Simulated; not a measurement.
Correlation energies from several functionals, in hartree. Species: Ga27+ [He] 2s2; Tc [Kr] 4d5 5s2; In13+ [Kr]. Calculated with a radial shooting solver on a logarithmic mesh with Libxc functionals: non-relativistic Kohn-Sham, PBE, spin-polarised, spherical densities, point nucleus. Every spin shell is full or empty, so the densities are truly spherical. Functionals are evaluated on that one density, not self-consistently.

functional,Ga27+,Tc,In13+
PW92,-0.46561,-3.9374,-3.8035
VWN5,-0.46738,-3.9554,-3.8199
PBEsol,-0.14068,-2.4443,-2.2491
LYP,-0.14102,-2.0792,-1.9155
AM05,-0.40872,-3.6544,-3.5317
OP (B88),-0.16691,-2.0034,-1.8810
TPSS,-0.11362,-2.1482,-1.9699
SCAN,-0.11960,-2.1605,-1.9595
B95,-0.20296,-2.5959,-2.5288

Cost: 3 timed runs behind this took 0.05 to 0.15 s of wall time each, on one thread (processor not recorded).
